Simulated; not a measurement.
XC8 (charge +1): gap (eV) at several levels, gas phase, relaxed structures. Clusters are the lowest isomers that short searches found in that spin, judged at the geometry's level. Core potentials for Nb, Ta in the def2 sets, no spin–orbit coupling. HOMO and LUMO are taken over both spins. The structures are stationary points that may keep the symmetry of their start. Remarks come from the PBE and PBE0 runs and from stability tests at other levels; not every state was tested. HOMO above LUMO (over both spins in singlets and doublets, within one spin in higher multiplets; at PBE or PBE0), or a gap under 0.15 eV within one spin, warns that the state may not be the lowest or that an electron is smeared out.

```json
{"species": "NbC8⁺", "state": "singlet", "geometry": "PBE-D4/def2-SVP", "PBE-D4/def2-SVP": "0.72", "PBE-D4/def2-TZVP": "0.70", "PBE0-D4/def2-SVP": "2.47", "PBE0-D4/def2-TZVP": "2.47", "remarks": "restricted SCF unstable in HF"}
{"species": "C8S⁺", "state": "doublet", "geometry": "PBE0-D4/def2-SVP", "PBE-D4/def2-SVP": "0.10", "PBE-D4/def2-TZVP": "0.10", "PBE0-D4/def2-SVP": "1.52", "PBE0-D4/def2-TZVP": "1.54", "remarks": "gap within one spin near zero"}
```

(1) Estimate the rows for TaC8⁺ (singlet, PBE-D4/def2-SVP geometry).

(1) 
```
species    state         geometry  PBE-D4/def2-SVP  PBE-D4/def2-TZVP  PBE0-D4/def2-SVP  PBE0-D4/def2-TZVP                        remarks
  TaC8⁺  singlet  PBE-D4/def2-SVP             0.31              0.28              2.15               2.11  restricted SCF unstable in HF
```

Over the 3 species that have every level, the mean is 0.38 at PBE-D4/def2-SVP, 0.36 at PBE-D4/def2-TZVP, 2.05 at PBE0-D4/def2-SVP, 2.04 at PBE0-D4/def2-TZVP. Orbital gaps grow with the share of exact exchange and aren't one observable across functionals.

Wall-clock times with 9 atoms in the input: PBE-D4/def2-SVP single point (3 runs), 1.4 to 9.5 s each; PBE0-D4/def2-SVP single point (3 runs), 2 to 16 s each; PBE-D4/def2-TZVP single point (3 runs), 4 to 58 s each; PBE0-D4/def2-TZVP single point (3 runs), 8.5 to 52 s each; PBE-D4/def2-SVP relaxation (2 runs), 34 to 61 s each; PBE0-D4/def2-SVP relaxation, 62 s. They ran on 4 threads of various Arm Neoverse and Intel Xeon processors. Each time covers all that its run computed. The hosts were shared, and the program was a development build.
